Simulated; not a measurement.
`[SiH3][SbH2]` + `CCBS` → `CCBS[SiH3]` + stibine  (cleavage of the Si–Sb bond)

Program: an electronic-structure code. Geometries: PBE0-D4/def2-TZVP. ΔE: electronic, gas phase. CCSD(T)/CBS adds triple-zeta CCSD(T) − MP2 to the extrapolated MP2 energy (def2 sets, frozen cores). This one scheme is used for every species. Functionals use def2-TZVPP. Elements past krypton have def2 core potentials. For Sb outer-core shells are correlated without core-valence functions, which leaves a few kJ/mol of doubt a bond. Each species was taken in one conformer, which may not be the lowest.

| level | ΔE (kJ/mol) | difference from CCSD(T)/CBS |
| --- | --- | --- |
| BLYP-D4 | -13.3 | 0.6 |
| r2SCANh-D4 | -15.0 | -1.1 |
| BHLYP-D4 | -16.5 | -2.6 |
| B2PLYP | -15.1 | -1.2 |
| revPBE | -7.3 | 6.6 |
| PBE0 | -10.2 | 3.7 |
| r2SCANh | -14.3 | -0.4 |
| CCSD/def2-SVP | -11.5 | 2.4 |
| MP2/def2-QZVPP | -16.4 | -2.5 |
| HF/CBS(def2) | -20.8 | -6.9 |
| CCSD(T)/CBS | -13.9 | 0 |

Largest T1 diagnostic among the species: 0.014.

From BLYP to BHLYP (50 % exact exchange), in def2-TZVPP and without D4, ΔE moves by −6.0 kJ/mol. Leaving LDA and LC-ωPBE aside and taking each functional with its dispersion term where it has one, the values, not all of them listed here, spread over 13.8 kJ/mol, from B97M-V to PBE-D4.

CCSD(T)/CBS has its own doubt, a few kJ/mol and more with outer-core shells, so smaller differences from it don't rank the levels.

Wall-clock times of runs on species here (4 to 14 atoms): BLYP-D4/def2-TZVPP single point (4 runs), 0.35 to 2.9 s each; PBE-D4/def2-TZVPP single point (4 runs), 0.4 to 3.7 s each; B97M-V/def2-TZVPP single point (4 runs), 5.5 to 75 s each; PBE0-D4/def2-TZVP vibrational analysis (4 runs), 3.5 s to 4.3 min each. They ran on 2 to 4 threads of Arm Neoverse V1 (where recorded). Some hosts were shared, so the times are rough. The program was a development build.
